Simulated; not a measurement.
Results of a calculation; reference values are marked as such.
Task: Coulomb parameter of the 5d shell of the iridium ion Ir3+ in the model configuration [Xe] 4f14 5d5 6p1, as a second difference U = [E(n + 0.5) + E(n - 0.5) - 2 E(n)] / (0.5)^2 with all orbitals relaxed. "Bare": the charge of the atom changes with n. "Screened": the 6p shell takes up the change at fixed total charge, which measures U(5d,5d) + U(6p,6p) - 2 U(5d,6p). Level of theory: scalar-relativistic Kohn-Sham, PBE, spin-unpolarised, spherical densities, finite nucleus; Fermi nuclear charge, rms radius 5.4032 fm (a radial shooting solver on a logarithmic mesh with Libxc functionals). Estimate both.

Result: U(bare) = 13.231 eV, U(screened by 6p) = 2.208 eV, against the Slater integral F0(5d,5d) = 16.349 eV with frozen orbitals.

Run times: 5 timed runs behind this needed 0.16 to 0.17 s of wall time each (median 0.16 s), on one thread (processor not recorded).
